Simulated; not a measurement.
Reactions of C$_{3}$H$_{10}$GeZn, SMILES `[CH3][Zn][CH2][CH2][GeH3]`.

Gas-phase electronic energies from the program, PBE0-D4/def2-TZVP geometries. CBS: MP2 limit from def2 TZ/QZ plus the TZ coupled-cluster correction, frozen cores. This one scheme is used for every species. Elements past krypton have def2 core potentials. For Ge, In, Se outer-core shells are correlated without core-valence functions, which leaves a few kJ/mol of doubt a bond. Scalar relativity is left out up to krypton. One conformer a species, not always the lowest.

Order these by ΔE at CCSD(T)/CBS, lowest first. (An estimate is asked.)
A. `[CH3][Zn][CH2][CH2][GeH3]` + `[SiH3][GeH2][SiH2][GeH2][SiH3]` → `[SiH3][GeH2][SiH2][GeH2][SiH2][GeH3]` + `C[CH2][Zn][CH3]`
B. `[CH3][Zn][CH2][CH2][GeH3]` + H–F → `[F][GeH3]` + `C[CH2][Zn][CH3]`
C. `[CH3][Zn][CH2][CH2][GeH3]` + HCl → `[Cl][GeH3]` + `C[CH2][Zn][CH3]`
D. `[CH3][Zn][CH2][CH2][GeH3]` + `[SiH3]S` → `[CH3][Zn][S][SiH3]` + `C[CH2][GeH3]`
E. `[CH3][Zn][CH2][CH2][GeH3]` + CH₃OH → `C[O][Zn][CH3]` + `C[CH2][GeH3]`
F. `[CH3][Zn][CH2][CH2][GeH3]` + `C[NH][InH2]` → `C[N]([GeH3])[InH2]` + `C[CH2][Zn][CH3]`
G. `[CH3][Zn][CH2][CH2][GeH3]` + `FC(F)(F)[SeH]` → `[CH3][Zn][Se]C(F)(F)F` + `C[CH2][GeH3]`

G (-1.59 eV), D (-1.46 eV), C (-0.82 eV), E (-0.71 eV), B (-0.61 eV), A (-0.40 eV), F (-0.26 eV).

Largest T1 diagnostic: 0.016, for `C[NH][InH2]`.

Wall times of runs on species here: PBE0-D4/def2-TZVP vibrational analysis (15 runs), 1.2 s to 3.3 min each. They ran on 2 to 4 threads of various AMD EPYC, Arm Neoverse and Intel Xeon processors (where recorded), plus one NVIDIA H100 GPU for 5 of the runs. Some shared hosts and GPUs; development build.
